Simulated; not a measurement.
1,2-elimination

Start structure (CH8OSi2, closed shell), relaxed at PBE0-D4/def2-TZVP:

```
12
angstrom
Si -0.4627 -0.2450 0.3925
C 1.2514 -0.3411 1.1314
O -1.0080 -1.7266 -0.1105
H -1.1995 -2.3812 0.5625
H -1.3812 0.3109 1.4338
Si -0.5059 1.1255 -1.5057
H 1.2640 -0.9857 2.0149
H 1.9707 -0.7358 0.4101
H 1.5873 0.6530 1.4402
H 0.4011 0.5969 -2.5617
H -1.8784 1.2364 -2.0686
H -0.0391 2.4926 -1.1389
```

The step: CH₈OSi₂ ([CH3][SiH]([OH])[SiH3]) → Si₂H₄O ([O][SiH][SiH3]) + CH₄; bonds formed: C2–H4; bonds broken: Si1–C2, O3–H4. Computed with an electronic-structure code (basis: def2-TZVPP and def2-QZVPP); correlated methods freeze the cores. Extrapolation: Hartree–Fock as exp(−7.88 √X), correlation as X^−2.97. Energies below are by CCSD(T) at an estimated basis limit (MP2 extrapolated from triple and quadruple zeta, plus CCSD(T) − MP2 in triple zeta).

Task: What are the electronic barrier and the energy of the step, from the start structure to the end structure? (An estimate is asked for; the value comes from the calculation.)

Result: Computed: Barrier 289.4 kJ/mol; step energy 167.5 kJ/mol (uphill); reverse barrier, their difference, 121.9 kJ/mol. Barrier and step energy count from the start structure, the reverse barrier from the end structure.

The saddle point: One imaginary mode of 1452i cm⁻¹.
```csv
pair,start (Å),saddle (Å),end (Å)
C2–H4,3.24,1.33,1.09
Si1–C2,1.87,2.12,3.20
O3–H4,0.96,1.44,2.97
```

Zero-point energy (harmonic, PBE0-D4): ZPE is 220.8 kJ/mol at the start and 208.5 kJ/mol at the saddle, so the barrier goes from 289.4 to 277.1 kJ/mol.

First-order rate constant out of the start structure at 298 K by transition-state theory, with harmonic vibrational free energies alone and no tunnelling: ΔA‡ = 277.8 kJ/mol, so k = (kB T/h) exp(−ΔA‡/kB T) ≈ 10^-36 s⁻¹ (an order of magnitude at best: rotation, the number of equivalent paths and anharmonicity are left out).

The T1 diagnostic stays at or below 0.018.

Labels in which every atom is bracketed show which atoms are joined, not bond orders.

For scale, one of the runs: CCSD(T)/def2-TZVPP, 258 basis functions (an equivalent command: `dft run in.yaml --threads 4`). Hardware: 4 CPU threads, shared host. Wall time 110 s; peak host memory 5.6 GiB.
